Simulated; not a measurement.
Task: These are the eigenvalues of the occupied orbitals of an atom or ion with whole-number occupations (eV). Calculated with a radial shooting solver on a logarithmic mesh with Libxc functionals: Dirac Kohn-Sham, PBE, spin-unpolarised, spherical densities, finite nucleus; Fermi nuclear charge, rms radius of each element as measured or else 0.836 A^(1/3) + 0.57 fm.

1s1/2: -122333.0
2s1/2: -25825.58
2p1/2: -25075.82
2p3/2: -21023.70
3s1/2: -9029.680
3p1/2: -8695.200
3p3/2: -7721.566
3d3/2: -7204.728
3d5/2: -7005.047
4s1/2: -4398.672
4p1/2: -4250.185
4p3/2: -3913.939

Which element is it, and in what charge state? The configuration may be excited. Open shells, if any, fill j = l - 1/2 first.

Result: Z = 93, neptunium, charge +60: Np60+ in [Ar] 3d10 4s2 4p3. The list shows which subshells hold electrons but not how many an open one holds; the 1s level, -4495.7 hartree, gives Z - s = 94.8 by -(Z - s)^2/2, which with screening and relativity narrows Z to a few neighbours, and the depths of the outer levels then fix element, charge and occupations together.

Run time: the run behind this took 0.1 s (wall time) on one thread (processor not recorded).
